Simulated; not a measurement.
Results of a calculation; reference values are marked as such.
Polarisability of neutral calcium, [Ar] 4s2, at imaginary frequency. Code: a radial shooting solver on a logarithmic mesh with Libxc functionals. Model: scalar-relativistic Kohn-Sham, LB94 model potential, spin-polarised, spherical densities, finite nucleus; Fermi nuclear charge, rms radius 3.4776 fm. Response by self-consistent Sternheimer equations with the Hartree and adiabatic LDA kernel, the relativistic mass of each level held fixed and spin-orbit coupling left out.

| w (hartree) | alpha1(iw) (bohr^3) |
|---|---|
| 0.00266 | 120.9 |
| 0.0143 | 119.5 |
| 0.0360 | 112.2 |
| 0.0697 | 93.82 |
| 0.118 | 66.62 |
| 0.186 | 41.05 |
| 0.280 | 23.54 |
| 0.413 | 13.40 |
| 0.605 | 7.820 |
| 0.892 | 4.655 |
| 1.35 | 2.686 |
| 2.12 | 1.387 |
| 3.59 | 0.5928 |
| 6.94 | 0.1947 |
| 17.5 | 0.04128 |

Static values: alpha1 = 121.0 bohr^3 (17.92 angstrom^3; uncoupled 218.1). C6 = 1473, triple-dipole C9 = 130500 atomic units. One-pole (London) frequency 4 C6 / (3 alpha1^2) = 0.134 hartree, against 0.241 for minus the highest occupied eigenvalue. Recommended static value: 160.8 bohr^3 (Schwerdtfeger and Nagle, 2023 table).

Time and hardware: the run behind this took 0.73 s (wall time) on one thread (processor not recorded).
